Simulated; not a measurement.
All-electron atom: the lawrencium ion Lr59+ in [Kr] 4d8. All-electron calculation, non-relativistic Kohn-Sham, TPSS, spin-polarised, spherical densities, point nucleus; open shells are filled with parallel spins first (spin-orbit coupling, left out, can overturn this in heavy ions); meta-GGA in the generalised Kohn-Sham scheme; relativity is left out, which matters for an element this heavy. Program: a radial shooting solver on a logarithmic mesh with Libxc functionals.

Normalised radial functions P(r) = r R(r), r in bohr:

```
   r/bohr * 4p down, o 4d down, + 5s up (the largest magnitude, 2.19, reaches the edge; | marks zero, & curves that meet)
0.0005558                             &+
 0.000816                             &+
 0.001188                             & +
 0.001745                             & +
 0.002562                             &  +
 0.003761                             o*  +
 0.005477                             o *  +
 0.008042                             o  * +
  0.01181                             |o  + *
  0.01733                             |+o      *
  0.02545                         +   |   o       *
  0.03706                     +       |       o  *
  0.05441                        +    |  *          o
  0.07989                 *           |    +           o
   0.1173             *               |         o+
   0.1708                  o       +  |  *
   0.2508  o           +              |                         *
   0.3682          o                  |       +            *
   0.5406                         o   |    *                +
   0.7873                             &      +
    1.156                             &
```

4p down: eigenvalue -4142.0 eV, 2 radial nodes at r = 0.0587, 0.165 bohr, <r> = 0.285 bohr, 90 % of the charge inside 0.406 bohr. 4d down: eigenvalue -3876.0 eV, 1 radial node at r = 0.142 bohr, <r> = 0.272 bohr, 90 % of the charge inside 0.395 bohr. 5s up (empty): eigenvalue -2506.4 eV, 4 radial nodes at r = 0.0185, 0.0676, 0.162, 0.332 bohr, <r> = 0.488 bohr, 90 % of the charge inside 0.674 bohr.

Cost: the calculation behind this took 0.15 s of wall time on one thread (processor not recorded).
